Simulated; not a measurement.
Values are calculated unless marked as measured or tabulated.
Lr24+, configuration [Xe] 4f14 5d10 5f1.

Code: a radial shooting solver on a logarithmic mesh with Libxc functionals. Model: scalar-relativistic Kohn-Sham, PBEsol, spin-polarised, spherical densities, finite nucleus; open shells are filled with parallel spins first (spin-orbit coupling, left out, can overturn this in heavy ions); Fermi nuclear charge, rms radius 5.95 fm (estimated from 0.836 A^(1/3) + 0.57 fm).

Energy parts (hartree):
| part | energy |
|---|---|
| total | -37278.2466 |
| kinetic | 46380.6918 |
| electron-nucleus | -94929.7519 |
| Hartree | 11819.4795 |
| exchange-correlation | -548.6661 |

Orbitals (lengths in bohr, moments of r in powers of bohr; <r^-3> diverges for s and p1/2):
orbital  occ.  eigenvalue (hartree)  <r^-3>      <r>
1s down     1             -5670.511       -  0.01143
1s up       1             -5670.511       -  0.01143
2s up       1             -1127.382       -  0.04792
2s down     1             -1127.381       -  0.04792
2p up       3             -897.7754   78080  0.04634
2p down     3             -897.7749   78080  0.04634
3s up       1             -310.9546       -   0.1241
3s down     1             -310.9433       -   0.1241
3p up       3             -248.7725   19830   0.1311
3p down     3             -248.7604   19830   0.1311
3d up       5             -204.0334    1956   0.1201
3d down     5             -204.0236    1956   0.1201
4s up       1             -99.97100       -   0.2653
4s down     1             -99.96384       -   0.2653
4p up       3             -79.68463    5571   0.2908
4p down     3             -79.67822    5570   0.2908
4d up       5             -62.60311   513.3   0.2997
4d down     5             -62.59574   513.3   0.2997
4f up       7             -45.75448   120.1   0.2870
4f down     7             -45.74337   120.1   0.2870
5s up       1             -39.20761       -   0.5237
5s down     1             -39.17319       -   0.5234
5p up       3             -32.31729    1616   0.5858
5p down     3             -32.27535    1619   0.5855
5d up       5             -25.95126   138.7   0.6441
5d down     5             -25.90487   138.9   0.6438
5f up       1             -19.71446   27.65   0.7142
5f down     0             -19.66588   27.69   0.7140

The highest occupied level is 5f up at -536.46 eV. Spin moment in Bohr magnetons: 1.

Time and hardware: the run behind this took 0.29 s of wall time on one thread (processor not recorded).
